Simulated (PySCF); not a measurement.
Match the calculated data to a structure.

All candidates are C8H7N.

* Triplet: lowest triplet excitation (Tamm–Dancoff): 3.35 eV [TDA PBE0/def2-SVPD]
* 1H NMR: chemical shifts (computed TMS as zero) by class: 7.71 (1 H), 7.41 (1 H), 6.84 (1 H), 6.76 (1 H), 4.18 (2 H), 3.05 (1 H) ppm [GIAO PBE0/pcSseg-1]
* UV, first state: lowest singlet excitation: 4.33 eV (286 nm, f = 0.108) [TDDFT PBE0/def2-SVPD]
* Dipole: 1.54 D [PBE0/def2-SVPD]
* NMR, other nuclei: isotropic shieldings of nuclei other than C and H, by class: 187 (1 N) ppm [GIAO PBE0/pcSseg-1]
* 13C NMR: chemical shifts (computed TMS as zero) by class: 155.0 (1 C), 141.1 (1 C), 136.1 (1 C), 121.5 (1 C), 116.3 (1 C), 107.4 (1 C), 91.1 (1 C), 86.0 (1 C) ppm [GIAO PBE0/pcSseg-1]
* Rotational structure: rotational constants A, B, C: 3.016, 1.517, 1.010 GHz [GFN2-xTB]
* Polarisability: 103.3 au [PBE0/def2-SVPD]

Electronic properties: PySCF, gas phase, density fitting. Levels stand in brackets. Isolated species at its GFN2-xTB geometry, gas phase. NMR values are class means; diastereotopic atoms form classes of their own.

Task: Which candidate is it?
A. `C#Cc1ccc(C)nc1`
B. `C#Cc1ncccc1C`
C. `C=C1C=C/C1=C/CC#N`
D. `C#Cc1ccccc1N`
E. `C#C/C(C)=C(\C#N)C=C`

Result: D. It is `C#Cc1ccccc1N`. Numbering: `[CH:1]#[C:2][c:3]1[cH:4][cH:5][cH:6][cH:7][c:8]1[NH2:9]`. Its formula, C8H7N, gives 6 degrees of unsaturation: 1 ring and 5 π bonds in the structure found (Kekulé form). 8 carbons fall into 8 classes; from least to most shielded: aromatic carbon bearing nitrogen [C8] (155.0 ppm), aromatic CH carbon [C4] (141.1 ppm), aromatic CH carbon [C6] (136.1 ppm), aromatic CH carbon [C5] (121.5 ppm), aromatic CH carbon [C7] (116.3 ppm), substituted aromatic carbon [C3] (107.4 ppm), terminal alkyne carbon [C1] (91.1 ppm), alkyne carbon [C2] (86.0 ppm). Hydrogen classes from least to most shielded: 1 H on an aromatic CH carbon, C4 (7.71 ppm), 1 H on an aromatic CH carbon, C6 (7.41 ppm), 1 H on an aromatic CH carbon, C5 (6.84 ppm), 1 H on an aromatic CH carbon, C7 (6.76 ppm), 2 H on an aniline-type nitrogen, N9 (4.18 ppm, a mean of values up to 0.9 ppm apart in this geometry), 1 H on a terminal alkyne carbon, C1 (3.05 ppm). The other shieldings belong to: 187 ppm, aniline-type nitrogen [N9]. S1 is mainly HOMO→LUMO (weight 0.90); the largest Löwdin shares of the orbital it empties are 0.24 on the aniline-type nitrogen, 0.15 on an aromatic CH carbon, 0.13 on the aromatic carbon bearing nitrogen and 0.12 on the substituted aromatic carbon, of the orbital it fills 0.18 on an aromatic CH carbon, 0.13 on the substituted aromatic carbon, 0.13 on an aromatic CH carbon and 0.13 on the terminal alkyne carbon. By its constants the optimised geometry is an asymmetric top.

The others, at the same levels:
- `C#Cc1ccc(C)nc1` fails: its computed 13C shifts are 163.7 (1 C), 159.8 (1 C), 147.2 (1 C), 126.9 (1 C), 119.8 (1 C), 90.3 (1 C), 86.7 (1 C), 27.7 (1 C) ppm, 1H shifts are 8.97 (1 H), 8.03 (1 H), 7.35 (1 H), 2.92 (1 H), 2.79 (3 H) ppm and rotational constant A is 5.739 GHz (against 3.016 GHz).
- `C=C1C=C/C1=C/CC#N` fails: its computed 13C shifts are 156.4 (1 C), 155.6 (1 C), 154.9 (1 C), 151.5 (1 C), 121.3 (1 C), 111.1 (1 C), 104.3 (1 C), 17.9 (1 C) ppm, 1H shifts are 7.22 (1 H), 7.18 (1 H), 5.31 (1 H), 5.16 (1 H), 5.14 (1 H), 3.17 (2 H) ppm and rotational constant A is 3.540 GHz (against 3.016 GHz).
- `C#Cc1ncccc1C` fails: its computed 13C shifts are 152.8 (1 C), 147.1 (1 C), 143.9 (1 C), 141.7 (1 C), 127.9 (1 C), 91.9 (1 C), 87.1 (1 C), 23.2 (1 C) ppm, 1H shifts are 8.80 (1 H), 7.75 (1 H), 7.29 (1 H), 3.08 (1 H), 2.57 (3 H) ppm and lowest singlet excitation is 4.54 eV (273 nm, f = 0.002) (against 4.33 eV).
- `C#C/C(C)=C(\C#N)C=C` fails: its computed 13C shifts are 139.6 (1 C), 135.8 (1 C), 130.2 (1 C), 127.5 (1 C), 120.8 (1 C), 103.5 (1 C), 89.6 (1 C), 21.7 (1 C) ppm, 1H shifts are 6.67 (1 H), 6.27 (1 H), 5.89 (1 H), 3.76 (1 H), 2.23 (3 H) ppm and rotational constant A is 2.391 GHz (against 3.016 GHz).

Each candidate is one conformer, not necessarily the lowest. Dipoles, sizes and rotational constants follow the conformer. The torsions of the flexible species, by atom-mapped SMILES:
- `[CH:1]#[C:2][c:3]1[cH:4][cH:5][cH:6][cH:7][c:8]1[NH2:9]`: H–N9–C8–C7 -165°, H–N9–C8–C7 -22°
- `[CH2:1]=[C:2]1[CH:3]=[CH:4]/[C:5]1=[CH:6]/[CH2:7][C:8]#[N:9]`: C5–C6–C7–C8 114°
- `[CH:1]#[C:2]/[C:3]([CH3:4])=[C:5](\[C:6]#[N:7])[CH:8]=[CH2:9]`: C3–C5–C8–C9 180°

Wall time of the runs with 16 atoms in the input: PBE0/pcSseg-1 NMR shielding (5 runs), 22 to 83 s each; TDDFT PBE0/def2-SVPD (2 runs), 35 to 41 s each. They ran on one thread of Arm Neoverse V2 or Intel Xeon at 2.5 GHz (where recorded). Each time covers all that its run computed. Some hosts were shared, so the times are rough.
